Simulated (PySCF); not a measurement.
PySCF input file for trifluoro(fluorosilyloxy)silane (F4H2OSi2), SMILES F[SiH2]O[Si](F)(F)F, PBE/def2-TZVP. Coordinates come from a PBE0-D3(BJ)/def2-SVP optimisation. One conformer was computed; it need not be the lowest.

```python
import numpy as np
from pyscf import gto, scf, dft, lo
from pyscf.data import radii
from pyscf.prop.polarizability import rks as pol

mol = gto.M(
    atom='''
    Si    1.85311666    0.53299577    0.80555772
    F     2.44766681   -0.95346797    0.59505462
    O     0.40557031    0.62197335    0.00807194
    Si   -1.02601311   -0.00805934   -0.37850690
    F    -2.12707839    1.14001991   -0.43851661
    F    -1.48468096   -1.08633310    0.70234915
    F    -0.97206683   -0.71976412   -1.80125159
    H     1.62870569    0.74147193    2.25443553
    H     2.77271680    1.50953877    0.18355749
    ''',
    basis='def2-TZVP',
    charge=0,
    spin=0,
    max_memory=1600,
    verbose=4,
)
mf = dft.RKS(mol, xc='pbe').density_fit(auxbasis='def2-universal-jkfit')
mf.grids.level = 3
mf.conv_tol = 1e-10
mf.max_cycle = 100
mf.kernel()
mf.analyze()

# [left out here: the lines that compute and print the populations, bond orders and multipoles]
```

Output:

```
PySCF version 2.14.0

[INPUT] verbose = 4
[INPUT] num. atoms = 9
[INPUT] num. electrons = 74
[INPUT] charge = 0
[INPUT] spin (= nelec alpha-beta = 2S) = 0
[INPUT] symmetry False subgroup None
[INPUT] Mole.unit = angstrom
[INPUT] Symbol           X                Y                Z      unit          X                Y                Z       unit  Magmom
[INPUT]  1 Si     1.853116660000   0.532995770000   0.805557720000 AA    3.501882964269   1.007216030852   1.522283468329 Bohr   0.0
[INPUT]  2 F      2.447666810000  -0.953467970000   0.595054620000 AA    4.625419915088  -1.801793331845   1.124490260957 Bohr   0.0
[INPUT]  3 O      0.405570310000   0.621973350000   0.008071940000 AA    0.766416810155   1.175359288278   0.015253755894 Bohr   0.0
[INPUT]  4 Si    -1.026013110000  -0.008059340000  -0.378506900000 AA   -1.938883778113  -0.015229945345  -0.715274377258 Bohr   0.0
[INPUT]  5 F     -2.127078390000   1.140019910000  -0.438516610000 AA   -4.019595602581   2.154325406451  -0.828676293973 Bohr   0.0
[INPUT]  6 F     -1.484680960000  -1.086333100000   0.702349150000 AA   -2.805640396756  -2.052872039050   1.327247537321 Bohr   0.0
[INPUT]  7 F     -0.972066830000  -0.719764120000  -1.801251590000 AA   -1.836940083474  -1.360157061089  -3.403872186537 Bohr   0.0
[INPUT]  8 H      1.628705690000   0.741471930000   2.254435530000 AA    3.077807691621   1.401178876753   4.260265717189 Bohr   0.0
[INPUT]  9 H      2.772716800000   1.509538770000   0.183557490000 AA    5.239675372980   2.852614849713   0.346873384213 Bohr   0.0

nuclear repulsion = 504.728471924098
number of shells = 89
number of NR pGTOs = 372
number of NR cGTOs = 241
basis = def2-TZVP
ecp = {}


[settings echo left out]
init E= -1055.21399979334
  HOMO = -0.343314516403062  LUMO = -0.0633060855616194  gap/eV = 7.61942
cycle= 1 E= -1054.36580800909  delta_E= 0.848  |g|= 1.34  |ddm|= 2.81
  HOMO = -0.189958878438749  LUMO = -0.0154096402975827  gap/eV = 4.74973
[...]
MO #219 energy= 8.15130430684952   occ= 0
MO #220 energy= 8.17038083687135   occ= 0
MO #221 energy= 8.1728650503264    occ= 0
MO #222 energy= 8.20989542779673   occ= 0
MO #223 energy= 8.38351413619109   occ= 0
MO #224 energy= 8.40573254664872   occ= 0
MO #225 energy= 8.42721326856503   occ= 0
MO #226 energy= 8.4285308754182    occ= 0
MO #227 energy= 8.43038828238074   occ= 0
MO #228 energy= 8.44286232422732   occ= 0
MO #229 energy= 8.47900967634596   occ= 0
MO #230 energy= 8.4812122836346    occ= 0
MO #231 energy= 8.48581720751258   occ= 0
MO #232 energy= 8.57745955018726   occ= 0
MO #233 energy= 8.67544039262972   occ= 0
MO #234 energy= 8.67702390334023   occ= 0
MO #235 energy= 11.185649236506    occ= 0
MO #236 energy= 11.6387813302013   occ= 0
MO #237 energy= 43.2241806562293   occ= 0
MO #238 energy= 56.3696791237695   occ= 0
MO #239 energy= 56.3961919606377   occ= 0
MO #240 energy= 56.4473984202448   occ= 0
MO #241 energy= 56.4499332131363   occ= 0
 ** Mulliken pop on meta-lowdin orthogonal AOs  **
 ** Mulliken pop  **
pop of  0 Si 1s           1.99998
pop of  0 Si 2s           1.99956
pop of  0 Si 3s           0.96630
pop of  0 Si 4s           0.00764
pop of  0 Si 5s           0.00051
pop of  0 Si 2px          1.99979
pop of  0 Si 2py          1.99980
pop of  0 Si 2pz          1.99981
pop of  0 Si 3px          0.53482
pop of  0 Si 3py          0.49789
pop of  0 Si 3pz          0.75655
pop of  0 Si 4px          0.01036
pop of  0 Si 4py          0.01481
pop of  0 Si 4pz          0.01458
pop of  0 Si 5px          0.00201
pop of  0 Si 5py          0.00185
pop of  0 Si 5pz          0.00095
pop of  0 Si 6px          0.00021
pop of  0 Si 6py          0.00018
pop of  0 Si 6pz          0.00012
pop of  0 Si 3dxy         0.01472
pop of  0 Si 3dyz         0.01203
pop of  0 Si 3dz^2        0.01248
pop of  0 Si 3dxz         0.00908
pop of  0 Si 3dx2-y2      0.01054
pop of  0 Si 4dxy         0.00410
pop of  0 Si 4dyz         0.00156
pop of  0 Si 4dz^2        0.00353
pop of  0 Si 4dxz         0.00176
pop of  0 Si 4dx2-y2      0.00251
pop of  0 Si 4f-3         0.00087
pop of  0 Si 4f-2         0.00034
pop of  0 Si 4f-1         0.00037
pop of  0 Si 4f+0         0.00087
pop of  0 Si 4f+1         0.00029
pop of  0 Si 4f+2         0.00016
pop of  0 Si 4f+3         0.00073
pop of  1 F 1s            1.99995
pop of  1 F 2s            1.84708
pop of  1 F 3s            0.00193
pop of  1 F 4s            0.00047
pop of  1 F 5s            0.00006
pop of  1 F 2px           1.89446
pop of  1 F 2py           1.79670
pop of  1 F 2pz           1.91807
pop of  1 F 3px           0.00159
pop of  1 F 3py           0.00070
pop of  1 F 3pz           0.00214
pop of  1 F 4px           0.00028
pop of  1 F 4py           0.00096
pop of  1 F 4pz           0.00014
pop of  1 F 3dxy          0.00262
pop of  1 F 3dyz          0.00176
pop of  1 F 3dz^2         0.00117
pop of  1 F 3dxz          0.00033
pop of  1 F 3dx2-y2       0.00272
pop of  1 F 4dxy          0.00046
pop of  1 F 4dyz          0.00029
pop of  1 F 4dz^2         0.00022
pop of  1 F 4dxz          0.00006
pop of  1 F 4dx2-y2       0.00050
pop of  1 F 4f-3          0.00007
pop of  1 F 4f-2          0.00002
pop of  1 F 4f-1          0.00005
pop of  1 F 4f+0          0.00003
pop of  1 F 4f+1          0.00001
pop of  1 F 4f+2          0.00003
pop of  1 F 4f+3          0.00010
pop of  2 O 1s            1.99993
pop of  2 O 2s            1.60398
pop of  2 O 3s            0.00196
pop of  2 O 4s            0.00120
pop of  2 O 5s            0.00016
pop of  2 O 2px           1.59843
pop of  2 O 2py           1.78663
pop of  2 O 2pz           1.77928
pop of  2 O 3px           0.00181
pop of  2 O 3py           0.00361
pop of  2 O 3pz           0.00400
pop of  2 O 4px           0.00302
pop of  2 O 4py           0.00090
pop of  2 O 4pz           0.00102
pop of  2 O 3dxy          0.00183
pop of  2 O 3dyz          0.00099
pop of  2 O 3dz^2         0.00107
pop of  2 O 3dxz          0.00160
pop of  2 O 3dx2-y2       0.00191
pop of  2 O 4dxy          0.00031
pop of  2 O 4dyz          0.00019
pop of  2 O 4dz^2         0.00020
pop of  2 O 4dxz          0.00028
pop of  2 O 4dx2-y2       0.00028
pop of  2 O 4f-3          0.00043
pop of  2 O 4f-2          0.00022
pop of  2 O 4f-1          0.00003
pop of  2 O 4f+0          0.00022
pop of  2 O 4f+1          0.00041
pop of  2 O 4f+2          0.00043
pop of  2 O 4f+3          0.00041
pop of  3 Si 1s           1.99998
pop of  3 Si 2s           1.99956
pop of  3 Si 3s           0.63952
pop of  3 Si 4s           0.01292
pop of  3 Si 5s           0.00096
pop of  3 Si 2px          1.99982
pop of  3 Si 2py          1.99982
pop of  3 Si 2pz          1.99982
pop of  3 Si 3px          0.49545
pop of  3 Si 3py          0.46914
pop of  3 Si 3pz          0.47123
pop of  3 Si 4px          0.01175
pop of  3 Si 4py          0.01550
pop of  3 Si 4pz          0.01527
pop of  3 Si 5px          0.00324
pop of  3 Si 5py          0.00315
pop of  3 Si 5pz          0.00297
pop of  3 Si 6px          0.00036
pop of  3 Si 6py          0.00030
pop of  3 Si 6pz          0.00030
pop of  3 Si 3dxy         0.01206
pop of  3 Si 3dyz         0.01356
pop of  3 Si 3dz^2        0.01462
pop of  3 Si 3dxz         0.01841
pop of  3 Si 3dx2-y2      0.01672
pop of  3 Si 4dxy         0.00630
pop of  3 Si 4dyz         0.00623
pop of  3 Si 4dz^2        0.00563
pop of  3 Si 4dxz         0.00465
pop of  3 Si 4dx2-y2      0.00482
pop of  3 Si 4f-3         0.00120
pop of  3 Si 4f-2         0.00181
pop of  3 Si 4f-1         0.00114
pop of  3 Si 4f+0         0.00190
pop of  3 Si 4f+1         0.00089
pop of  3 Si 4f+2         0.00061
pop of  3 Si 4f+3         0.00130
pop of  4 F 1s            1.99995
pop of  4 F 2s            1.83950
pop of  4 F 3s            0.00250
pop of  4 F 4s            0.00052
pop of  4 F 5s            0.00007
pop of  4 F 2px           1.84771
pop of  4 F 2py           1.84150
pop of  4 F 2pz           1.91114
pop of  4 F 3px           0.00099
pop of  4 F 3py           0.00081
pop of  4 F 3pz           0.00143
pop of  4 F 4px           0.00075
pop of  4 F 4py           0.00081
pop of  4 F 4pz           0.00018
pop of  4 F 3dxy          0.00400
pop of  4 F 3dyz          0.00124
pop of  4 F 3dz^2         0.00137
pop of  4 F 3dxz          0.00113
pop of  4 F 3dx2-y2       0.00227
pop of  4 F 4dxy          0.00076
pop of  4 F 4dyz          0.00022
pop of  4 F 4dz^2         0.00027
pop of  4 F 4dxz          0.00019
pop of  4 F 4dx2-y2       0.00038
pop of  4 F 4f-3          0.00010
pop of  4 F 4f-2          0.00005
pop of  4 F 4f-1          0.00004
pop of  4 F 4f+0          0.00003
pop of  4 F 4f+1          0.00004
pop of  4 F 4f+2          0.00000
pop of  4 F 4f+3          0.00011
pop of  5 F 1s            1.99995
pop of  5 F 2s            1.84128
pop of  5 F 3s            0.00273
pop of  5 F 4s            0.00050
pop of  5 F 5s            0.00008
pop of  5 F 2px           1.90173
pop of  5 F 2py           1.85029
pop of  5 F 2pz           1.84968
pop of  5 F 3px           0.00137
pop of  5 F 3py           0.00089
pop of  5 F 3pz           0.00087
pop of  5 F 4px           0.00028
pop of  5 F 4py           0.00076
pop of  5 F 4pz           0.00075
pop of  5 F 3dxy          0.00151
pop of  5 F 3dyz          0.00352
pop of  5 F 3dz^2         0.00188
pop of  5 F 3dxz          0.00147
pop of  5 F 3dx2-y2       0.00150
pop of  5 F 4dxy          0.00028
pop of  5 F 4dyz          0.00066
pop of  5 F 4dz^2         0.00033
pop of  5 F 4dxz          0.00025
pop of  5 F 4dx2-y2       0.00027
pop of  5 F 4f-3          0.00002
pop of  5 F 4f-2          0.00008
pop of  5 F 4f-1          0.00009
pop of  5 F 4f+0          0.00004
pop of  5 F 4f+1          0.00002
pop of  5 F 4f+2          0.00007
pop of  5 F 4f+3          0.00003
pop of  6 F 1s            1.99995
pop of  6 F 2s            1.84018
pop of  6 F 3s            0.00262
pop of  6 F 4s            0.00051
pop of  6 F 5s            0.00008
pop of  6 F 2px           1.91202
pop of  6 F 2py           1.88349
pop of  6 F 2pz           1.80367
pop of  6 F 3px           0.00150
pop of  6 F 3py           0.00112
pop of  6 F 3pz           0.00055
pop of  6 F 4px           0.00018
pop of  6 F 4py           0.00042
pop of  6 F 4pz           0.00118
pop of  6 F 3dxy          0.00051
pop of  6 F 3dyz          0.00340
pop of  6 F 3dz^2         0.00373
pop of  6 F 3dxz          0.00181
pop of  6 F 3dx2-y2       0.00056
pop of  6 F 4dxy          0.00010
pop of  6 F 4dyz          0.00063
pop of  6 F 4dz^2         0.00068
pop of  6 F 4dxz          0.00030
pop of  6 F 4dx2-y2       0.00010
pop of  6 F 4f-3          0.00000
pop of  6 F 4f-2          0.00004
pop of  6 F 4f-1          0.00014
pop of  6 F 4f+0          0.00010
pop of  6 F 4f+1          0.00004
pop of  6 F 4f+2          0.00004
pop of  6 F 4f+3          0.00000
pop of  7 H 1s            1.09611
pop of  7 H 2s            0.00454
pop of  7 H 3s            0.00114
pop of  7 H 2px           0.00039
pop of  7 H 2py           0.00021
pop of  7 H 2pz           0.00478
pop of  8 H 1s            1.09050
pop of  8 H 2s            0.00477
pop of  8 H 3s            0.00103
pop of  8 H 2px           0.00213
pop of  8 H 2py           0.00206
pop of  8 H 2pz           0.00117
 [note: PySCF takes these on meta-Lowdin orbitals]
 ** Mulliken atomic charges  **
charge of    0Si =      1.11632
charge of    1F =     -0.47497
charge of    2O =     -0.79675
charge of    3Si =      1.74710
charge of    4F =     -0.46004
charge of    5F =     -0.46318
charge of    6F =     -0.45966
charge of    7H =     -0.10718
charge of    8H =     -0.10165
Dipole moment(X, Y, Z, Debye):  1.19892,  1.40194,  0.83406
Mulliken charges [ 0.5086 -0.2761 -0.2456  0.8128 -0.2484 -0.2528 -0.248  -0.0266 -0.024 ] spin [0. 0. 0. 0. 0. 0. 0. 0. 0.]
lowdin charges [ 0.09    0.0196  0.0747 -0.314   0.0697  0.0666  0.0704 -0.0391 -0.0379] spin [0. 0. 0. 0. 0. 0. 0. 0. 0.]
meta_lowdin charges [ 1.1163 -0.475  -0.7967  1.7471 -0.46   -0.4632 -0.4597 -0.1072 -0.1016] spin [0. 0. 0. 0. 0. 0. 0. 0. 0.]
IAO charges [ 1.2577 -0.5121 -0.8526  1.8857 -0.4971 -0.4996 -0.4966 -0.1458 -0.1397] spin [0. 0. 0. 0. 0. 0. 0. 0. 0.]
bond order Si1-F2: Mayer 1.162, Wiberg (Lowdin) 1.766
bond order Si1-O3: Mayer 1.140, Wiberg (Lowdin) 1.548
bond order Si1-Si4: Mayer 0.074, Wiberg (Lowdin) 0.197
bond order O3-Si4: Mayer 1.240, Wiberg (Lowdin) 1.626
bond order Si4-F5: Mayer 1.216, Wiberg (Lowdin) 1.769
bond order Si4-F6: Mayer 1.198, Wiberg (Lowdin) 1.762
bond order Si4-F7: Mayer 1.214, Wiberg (Lowdin) 1.771
bond order Si1-H8: Mayer 0.926, Wiberg (Lowdin) 0.944
bond order Si1-H9: Mayer 0.931, Wiberg (Lowdin) 0.945
dipole / D [1.1989 1.4019 0.8341] traceless quadrupole (Buckingham) / D A [[-0.2165  5.211   1.3133]
 [ 5.211  -0.8538  1.7128]
 [ 1.3133  1.7128  1.0703]]
ESP charges [ 0.5431 -0.2289 -0.3902  0.9464 -0.2597 -0.2544 -0.2485 -0.0588 -0.0491]
Isotropic polarizability 47.7297640822
Polarizability anisotropy 7.6590680129
 [note: both in bohr^3. This anisotropy uses only the diagonal elements in the input frame; it leaves out the off-diagonal ones (xy 2.18, xz 3.12, yz 0.43), so the true, rotation-invariant anisotropy is larger]
```

Self-consistency was reached.

Cost: very roughly 100 core-seconds.
